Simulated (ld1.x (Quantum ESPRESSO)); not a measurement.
## PBEsol RRKJ dataset for Ag (Z = 47), fully relativistic all-electron reference.

Ag, norm-conserving RRKJ (Kleinman–Bylander form), made with ld1.x (Quantum ESPRESSO) 7.5 (PBEsol, fully relativistic). Core [Kr], reference 4d10 5s0.5 5p0 (charge +0.5). Waves: 5s (bound): rc 2.00 bohr; 5p (bound, empty): rc 3.05 bohr; 4d (bound): rc 1.60 bohr. Local part: all-electron potential smoothed inside 1.60 bohr (lloc = -1). Core correction: none. rho0 = 0.005.

Open shells are filled in proportion to 2j + 1 (rel_dist='average').

Problem. Does this generation succeed?

Solution. No. ld1.x (Quantum ESPRESSO) 7.5 stopped with "compute_chi: n is too large": the Bessel-function wave could not be built (negative determinant in compute_phi), and the routine for χ then failed on it.

Time and hardware: the run behind this lasted 0.11 s of wall time on one thread (processor not recorded).
